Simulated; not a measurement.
A made-up structure of C₂FMg, doublet:

F1  (1.822, -0.361, 1.391)
C2  (0.699, -0.138, 0.535)
C3  (-0.369, 0.075, -0.281)
Mg4  (-2.152, 0.424, -1.645)
(Å)

It is relaxed with PBE-D4/def2-SVP and then PBE0-D4/def2-TZVP. Atoms count as bonded within 1.22 times the sum of their covalent radii (H–H: 0.88 Å). The end point is not checked to be a true minimum.

(1) Does its bonding change? (Judge from chemistry; the calculation decides.)

Answers

(1) The calculation gives: No: no bond forms or breaks.

Where it ends: The first stage lowers the energy by 1.11 eV in 5 steps. It ends as C₂FMg ([F][C][C][Mg]):
```json
{"atom": "F1", "x (Å)": "1.6262", "y (Å)": "-0.3214", "z (Å)": "1.2421"}
{"atom": "C2", "x (Å)": "0.6245", "y (Å)": "-0.1234", "z (Å)": "0.4771"}
{"atom": "C3", "x (Å)": "-0.3293", "y (Å)": "0.0654", "z (Å)": "-0.2513"}
{"atom": "Mg4", "x (Å)": "-1.9214", "y (Å)": "0.3794", "z (Å)": "-1.4678"}
```

Labels in which every atom is bracketed show which atoms are joined, not bond orders.

For scale, one of the runs: PBE0-D4/def2-TZVP relaxation, 125 basis functions, launched by `dft run in.yaml --threads 2 --pin off --events-out ev --progress --plain --max-ram 4352MiB`. The run took about 24 s on 2 CPU threads of an Arm Neoverse N1 (shared host).
